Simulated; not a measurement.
The gradient vanishes at this geometry of OZr2 (point group C∞v).

```xyz
3

Zr     0.0000     0.0000    -2.2140
Zr     0.0000     0.0000     0.2120
O      0.0000     0.0000     2.0020
```
Charge 0, spin multiplicity 1.

Question: Minimum or saddle, according to PBE/def2-TZVP with def2 ECPs, restricted as run?

Answer: Saddle of order 2, 157i, 157i cm⁻¹. Harmonic wavenumbers (cm⁻¹): 157i, 157i, 236, 844. The lowest imaginary mode moves mainly O3. Stepping along it and relaxing lowers the energy by 205.1 kJ/mol: the atoms rearrange to a network that is planar, 3 bonds (1 O with 2 neighbours, 2 Zr with 2 neighbours), and the point group is then C2v (minimum). Spin–orbit coupling is left out, which matters for heavy atoms. The multiplicity was held at 1; other spin states were not compared, and one may lie lower.
